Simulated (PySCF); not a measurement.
# Finite-field polarisability of Al⁻ (aluminium, charge -1)

[Ne] 3s2 3p2, high-spin 3P determinant. Computed with PySCF 2.14 in dyall-av2z, with the non-relativistic Hamiltonian (point nucleus). Frozen: [Ne]. Energy changes in a uniform field (μhartree):

| axis | F (au) | HF | MP2 | CCSD | CCSD(T) |
| --- | --- | --- | --- | --- | --- |
| x | 0.0014 | -106.423 | -94.224 | -98.670 | -98.553 |
| x | 0.0028 | -425.541 | -377.015 | -394.596 | -394.130 |
| y | 0.00082 | -100.771 | -91.016 | -94.354 | -94.522 |
| y | 0.00164 | -405.093 | -364.074 | -378.062 | -378.558 |

By symmetry the remaining axis equals y.

Question: Derive α along x at CCSD(T) from the two fields.

Answer: With ΔE = −αF²/2 − γF⁴/24, α = −(16 ΔE(F) − ΔE(2F))/(6F²) = 100.6 bohr³.

Question: And the mean polarisability at each level?

Answer: The components xx, yy, zz at CCSD(T) are 100.6, 281.0, 281.0, the third axis being equal by symmetry to one of the two computed. Means: HF 235.7, MP2 212.5, CCSD 220.6, CCSD(T) 220.9 bohr³.

The polarisability of an anion needs two sets of diffuse s and p functions; this basis lacks them, so these values show the method and not the converged property.

A double-zeta set is small for polarisabilities.
